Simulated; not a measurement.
H2Al2Cl4, charge +2, singlet, at a GFN2-xTB geometry of the parent state (such geometries of metal compounds can be far from the true shape) (a state made from the parent by changing its charge); CAM-B3LYP/3-21G.

Input for the program:
Input:
```yaml
crystal:
  periodic: [false, false, false]
  atoms:
    - {symbol: Al, position_ang: [1.33269226, 0.01095824, 0.00037861]}
    - {symbol: Al, position_ang: [-1.33269226, -0.01095824, -0.00037861]}
    - {symbol: H, position_ang: [-0.00976313, 1.18733174, 0.00045250]}
    - {symbol: Cl, position_ang: [2.13067641, 0.01681745, 1.84346011]}
    - {symbol: Cl, position_ang: [2.13171188, 0.01823062, -1.84224920]}
    - {symbol: H, position_ang: [0.00976313, -1.18733174, -0.00045250]}
    - {symbol: Cl, position_ang: [-2.13171188, -0.01823062, 1.84224920]}
    - {symbol: Cl, position_ang: [-2.13067641, -0.01681745, -1.84346011]}
basis:
  gaussian:
    orbitals: 3-21G.json
hamiltonian:
  xc: cam_b3lyp
total_charge: 2
```
The basis file holds 3-21G in the JSON format of the Basis Set Exchange.

What the program printed (banner, timings and long lists left out):

```
Functional definition: CAM-B3LYP
884 factors; integrals over basis functions are off by at most 1.2e-4 eV
340 factors; integrals over basis functions are off by at most 4.0e-6 eV
mean field evaluation 1: about -62971.3724 eV, gradient 5.0e1 eV
mean field evaluation 2: about -62963.9536 eV, gradient 7.4e1 eV
mean field evaluation 4: about -62981.0924 eV, gradient 1.0e0 eV
mean field evaluation 8: about -62981.0918 eV, gradient 4.3e-3 eV
mean field evaluation 16: about -62981.0918 eV, gradient 4.2e-5 eV
mean field evaluation 32: about -62981.0918 eV, gradient 1.4e-6 eV
mean field -62981.09177486 eV, -2314.5124326088 hartree, gradient 1.4e-6 eV, S^2 0.000000; 3 other end points of the search recorded, 0 dependent functions left out
reference -62981.09192184 eV, -2314.5124380101 hartree; 47, 47 occupied and 35, 35 virtual orbitals, 884 factors
Total energy: -62981.09192184 eV, -2314.5124380101 hartree
```
